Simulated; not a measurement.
CH$_{3}$FGeO$_{2}$ (`[OH][Ge]1([F])[CH2][O]1`). The species carries charge 0 and has multiplicity 1. The structure was optimised at the PBE0-D4/def2-TZVP level. It is one conformer, not always the lowest.

```xyz
8

O    -0.197   -1.008    1.819
Ge    0.491   -0.213    0.426
F     2.159   -0.087    0.792
C    -0.237    0.300   -1.224
O    -0.311    1.289   -0.135
H    -1.128   -0.789    1.922
H     0.425    0.583   -2.041
H    -1.202   -0.077   -1.558
```

(1) What is the dipole moment at B3LYP/def2-TZVPP? (Estimate.)

(2) And with PBE, r2SCAN, ωB97M-V? (Estimate.)

(3) Give the Mulliken charges with B3LYP, r2SCAN, PBE in def2-TZVPP. (Best estimate.)

## Answers

(1) The program gave: 2.84 D, with components (-2.04, -1.49, -1.30) D in this frame, pointing from negative to positive charge.

(2) Computed: PBE 2.66 D, r2SCAN 2.75 D, ωB97M-V 2.83 D.

(3) Computed: 
| atom | B3LYP | r2SCAN | PBE |
| --- | --- | --- | --- |
| O1 | -0.38 | -0.40 | -0.35 |
| Ge2 | 0.85 | 0.82 | 0.73 |
| F3 | -0.35 | -0.34 | -0.30 |
| C4 | -0.11 | -0.01 | -0.11 |
| O5 | -0.44 | -0.44 | -0.37 |
| H6 | 0.19 | 0.21 | 0.19 |
| H7 | 0.12 | 0.08 | 0.10 |
| H8 | 0.11 | 0.08 | 0.10 |

B3LYP here is the variant with VWN-RPA as its local correlation; programs differ in this.

Wall times of runs on this molecule (8 atoms): PBE0-D4/def2-TZVPP single point, 4.6 s; B97M-V/def2-TZVPP single point, 11 s; wB97M-V/def2-TZVPP single point, 14 s; PBE0-D4/def2-TZVP relaxation, 75 s; PBE0-D4/def2-TZVP vibrational analysis, 3.7 min. They ran on 4 threads (processor not recorded). The program was a development build.
